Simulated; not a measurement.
The numbers below are computed, except where a source is named.
Rf2+, configuration [Rn] 5f14 7s2 (the NIST ground configuration). Code: a radial shooting solver on a logarithmic mesh with Libxc functionals. Model: Dirac Kohn-Sham, B86b exchange with PBE correlation, spin-unpolarised, spherical densities, finite nucleus; Fermi nuclear charge, rms radius 5.95 fm (estimated from 0.836 A^(1/3) + 0.57 fm).

Spin-orbit splittings of the eigenvalues, e(l+1/2) - e(l-1/2), with zeta = 2 splitting/(2l+1) and mean radii in bohr:

shell	occ.	splitting (eV)	zeta (eV)	<r> j=l-1/2	<r> j=l+1/2
2p	6	7193	4795	0.03662	0.04863
3p	6	1709	1140	0.1130	0.1344
3d	10	317.5	127.0	0.1151	0.1211
4p	6	472.1	314.7	0.2575	0.2977
4d	10	81.68	32.67	0.2903	0.3016
4f	14	23.21	6.631	0.2826	0.2879
5p	6	126.4	84.26	0.5391	0.6224
5d	10	18.45	7.381	0.6732	0.7008
5f	14	2.996	0.8559	0.9244	0.9529
6p	6	20.78	13.85	1.254	1.515

The calculation behind this needed 0.22 s on one thread (processor not recorded).
